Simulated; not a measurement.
Reactions of C₂H₅ClSSi, SMILES `C=C(S)[SiH2]Cl`.

Calculated with an electronic-structure code (gas phase, PBE0-D4/def2-TZVP geometries, no zero-point term in ΔE). CCSD(T)/CBS is the MP2 limit (def2-TZVPP, def2-QZVPP) plus CCSD(T) − MP2 in def2-TZVPP, frozen cores. This one scheme is used for every species. Functionals use def2-TZVPP. For Ge outer-core shells are correlated without core-valence functions, which leaves a few kJ/mol of doubt a bond. Scalar relativity is left out up to krypton. Each species was taken in one conformer, which may not be the lowest.

| reaction | CCSD(T)/CBS(def2) (kJ/mol) |
| --- | --- |
| `C=C(S)[SiH2]Cl` + `CO[SiH](O)F` → `CO[SiH](F)O[SiH2]Cl` + `C=CS` | -111 |
| `C=C(S)[SiH2]Cl` + `O[SiH](O)F` → `O[SiH](F)O[SiH2]Cl` + `C=CS` | -114 |
| `C=C(S)[SiH2]Cl` + `[SiH3]S` → `C=C([SiH3])S` + `S[SiH2]Cl` | ? |
| `C=C(S)[SiH2]Cl` + `FCS` → `FCS[SiH2]Cl` + `C=CS` | -52 |
| `C=C(S)[SiH2]Cl` + `[SiH3]C1BN1` → `Cl[SiH2]C1BN1` + `C=C([SiH3])S` | -4 |
| `C=C(S)[SiH2]Cl` + `C[Si](O)(O)F` → `O[Si](O)(F)C[SiH2]Cl` + `C=CS` | ? |
| `C=C(S)[SiH2]Cl` + HCl → `C=C(S)Cl` + `[SiH3]Cl` | 70 |
| `C=C(S)[SiH2]Cl` + `[SiH3][GeH2][Cl]` → `C=C(S)[SiH2][SiH3]` + `[Cl][GeH2][Cl]` | 42 |
| `C=C(S)[SiH2]Cl` + `BN[SiH3]` → `BN([SiH3])[SiH2]Cl` + `C=CS` | ? |
| `C=C(S)[SiH2]Cl` + `O[SiH](O)[SiH3]` → `O[SiH](O)[SiH2]Cl` + `C=C([SiH3])S` | 10 |

**Question.** Fill in the missing values. (Best estimate.)

**Answer.** The calculation gave: `C=C(S)[SiH2]Cl` + `[SiH3]S` → `C=C([SiH3])S` + `S[SiH2]Cl`: -1.4 kJ/mol; `C=C(S)[SiH2]Cl` + `C[Si](O)(O)F` → `O[Si](O)(F)C[SiH2]Cl` + `C=CS`: -8.9 kJ/mol; `C=C(S)[SiH2]Cl` + `BN[SiH3]` → `BN([SiH3])[SiH2]Cl` + `C=CS`: -47.2 kJ/mol.

Largest T1 diagnostic: 0.014, for `[SiH3]C1BN1`.

Wall-clock times of runs on species here (2 to 13 atoms): PBE0-D4/def2-TZVPP single point (25 runs), 0.2 to 6.5 s each on 2 to 4 threads, plus one NVIDIA H100 GPU for 2 of the runs; PBE0-D4/def2-TZVP vibrational analysis (18 runs), 1.5 s to 3.4 min each on 2 to 4 threads, plus one NVIDIA H100 GPU for 2 of the runs. They ran on various AMD EPYC, Arm Neoverse and Intel Xeon processors (where recorded). Some hosts and some GPUs were shared with other jobs. The program was a development build.
